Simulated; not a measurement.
All-electron atom: Cm2+ in [Rn] 5f8. Method: scalar-relativistic Kohn-Sham, PBEsol, spin-polarised, spherical densities, point nucleus; open shells are filled with parallel spins first (spin-orbit coupling, left out, can overturn this in heavy ions); computed with a radial shooting solver on a logarithmic mesh with Libxc functionals.

Unscreened Slater integrals over Kohn-Sham orbitals (hartree). They are taken over the spin-up orbitals.

F0(5f,5f): 0.73091
F2(5f,5f): 0.35755
F4(5f,5f): 0.23146
F6(5f,5f): 0.16921
F0(5f,6p): 0.59522
F2(5f,6p): 0.26622
G2(5f,6p): 0.18271
G4(5f,6p): 0.13320
F0(5f,6s): 0.68797
G3(5f,6s): 0.22080
F0(6p,6p): 0.53322
F2(6p,6p): 0.29126
F0(6p,6s): 0.58552
G1(6p,6s): 0.35943
F0(6s,6s): 0.66520

Derived for the open shells (J is the average intra-shell exchange parameter used in DFT+U). 5f: F4/F2 = 0.647, F6/F2 = 0.473, J = (286 F2 + 195 F4 + 250 F6)/6435 = 0.02948 hartree.

Timing: the calculation behind this took 0.38 s of wall time on one thread (processor not recorded).
